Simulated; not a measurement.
`C[CH2][Al]([OH])[F]` + H₂S → `C[CH2][Al]([OH])[SH]` + H–F  (ligand exchange at the Al–F bond)

Gas-phase electronic energies from the program, PBE0-D4/def2-TZVP geometries. CCSD(T)/CBS is the MP2 limit (def2-TZVPP, def2-QZVPP) plus CCSD(T) − MP2 in def2-TZVPP, frozen cores. This one scheme is used for every species. Functionals use def2-TZVPP. One conformer a species, not always the lowest.

```csv
species,r2SCANh energy (Eh)
`C[CH2][Al]([OH])[F]`,-497.41735
H₂S,-399.37239
`C[CH2][Al]([OH])[SH]`,-796.31942
H–F,-100.44147
```

Question: Work out ΔE.

Answer: ΔE = (-796.31942) + (-100.44147) − (-497.41735) − (-399.37239) = 0.02885 Eh = +75.7 kJ/mol. CCSD(T)/CBS gives +72.8 kJ/mol.

Largest T1 diagnostic among the species: 0.011.

Leaving LDA and LC-ωPBE aside and taking each functional with its dispersion term where it has one, the values, not all of them listed here, spread over 20.0 kJ/mol, from HSE06-D4 to CAM-B3LYP-D4. LDA lies −3.5 kJ/mol from PBE without D4. In def2-TZVPP, CCSD(T) changes the Hartree–Fock value by −13.7 kJ/mol (the triples alone add −3.4 kJ/mol) and MP2 changes it by −16.8 kJ/mol. The D4 term adds −7.5 kJ/mol with B3LYP and −4.3 kJ/mol with PBE0; it sums over pairs of atoms, weighted by their polarisabilities, and B3LYP, whose exchange is more repulsive, gets the larger term.

B3LYP here is the variant with VWN-RPA as its local correlation; programs differ in this.

Wall times of runs on species here (2 to 12 atoms): PBE0-D4/def2-TZVPP single point (4 runs), 0.15 to 3.4 s each on 2 to 4 threads, plus one NVIDIA H100 GPU for one of the runs; PBE0-D4/def2-TZVP vibrational analysis (4 runs), 1.2 s to 1.8 min each on 2 to 4 threads, plus one NVIDIA H100 GPU for one of the runs. They ran on AMD EPYC 7R13 or Arm Neoverse V2 (where recorded). Some hosts and some GPUs were shared, and the program was a development build.
